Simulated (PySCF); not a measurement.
**para-carborane with X on both carbons: computed trends**

5 gas-phase species were relaxed and their properties computed with CAM-B3LYP-D3(BJ)/def2-SVP // PBE0-D3(BJ)/def2-SVP (PySCF). The level after // gave the geometry. Delta-SCF ions had no search for a lower state. Excitations are Tamm–Dancoff values on a coarser integration grid. The basis has no diffuse functions, so Rydberg states are missing or too high.

Orbital energies are measured against the vacuum level. The ionisation energy is E(N − 1) − E(N) at the parent's geometry. Excitations are measured from the ground state at its geometry.

A: 1,12-H2-para-carborane (24 atoms, charge 0, multiplicity 1)
B: 1,12-(SH)2-para-carborane (26 atoms, charge 0, multiplicity 1)
C: 1,12-(NH2)2-para-carborane (28 atoms, charge 0, multiplicity 1)
D: 1,12-(ethynyl)2-para-carborane (28 atoms, charge 0, multiplicity 1)
E: 1,12-(CN)2-para-carborane (26 atoms, charge 0, multiplicity 1)

```json
[
 {"species": "A", "HOMO (eV)": "-10.29", "LUMO (eV)": "1.05", "HOMO–LUMO gap (eV)": "11.34", "vertical ionisation energy (Delta-SCF) (eV)": "10.86", "S1 excitation (TDA) (eV)": "7.87", "dipole moment (D)": "0.00"},
 {"species": "B", "HOMO (eV)": "-8.70", "LUMO (eV)": "0.56", "HOMO–LUMO gap (eV)": "9.26", "vertical ionisation energy (Delta-SCF) (eV)": "9.48", "S1 excitation (TDA) (eV)": "5.58", "dipole moment (D)": "–"},
 {"species": "C", "HOMO (eV)": "-8.84", "LUMO (eV)": "1.17", "HOMO–LUMO gap (eV)": "10.01", "vertical ionisation energy (Delta-SCF) (eV)": "9.56", "S1 excitation (TDA) (eV)": "6.81", "dipole moment (D)": "–"},
 {"species": "D", "HOMO (eV)": "-9.41", "LUMO (eV)": "0.14", "HOMO–LUMO gap (eV)": "9.55", "vertical ionisation energy (Delta-SCF) (eV)": "10.09", "S1 excitation (TDA) (eV)": "6.06", "dipole moment (D)": "0.00"},
 {"species": "E", "HOMO (eV)": "-11.19", "LUMO (eV)": "-0.66", "HOMO–LUMO gap (eV)": "10.53", "vertical ionisation energy (Delta-SCF) (eV)": "11.91", "S1 excitation (TDA) (eV)": "6.98", "dipole moment (D)": "0.00"}
]
```

The HOMO runs from -11.19 eV (E) to -8.70 eV (B), a spread of 2.49 eV. The LUMO runs from -0.66 eV (E) to 1.17 eV (C), a spread of 1.83 eV. The HOMO–LUMO gap runs from 9.26 eV (B) to 11.34 eV (A), a spread of 2.08 eV. The vertical ionisation energy (Delta-SCF) runs from 9.48 eV (B) to 11.91 eV (E), a spread of 2.43 eV. The S1 excitation (TDA) runs from 5.58 eV (B) to 7.87 eV (A), a spread of 2.29 eV. The vertical ionisation energy (Delta-SCF) plus ε(HOMO) averages 0.69 eV, a measure of how far orbital energies of this functional are from removal energies.

PBE-D3(BJ)/def2-SVP // PBE0-D3(BJ)/def2-SVP (PySCF) minus the first level at the same geometries, species by species (eV):

```csv
species,HOMO–LUMO gap,S1 excitation (TDA)
A,-4.46,-0.88
B,-4.59,-0.84
C,-4.72,-1.49
D,-4.43,-0.94
E,-4.59,-1.03
```

The mean shift of the HOMO–LUMO gap is -4.56 eV. The mean shift of the S1 excitation (TDA) is -1.04 eV.

Limits: lone species in the gas phase, one start for each with no search for lower structures at the DFT level, no frequency check at the DFT level, no zero-point, thermal or spin–orbit terms unless named.

Codes: PySCF.
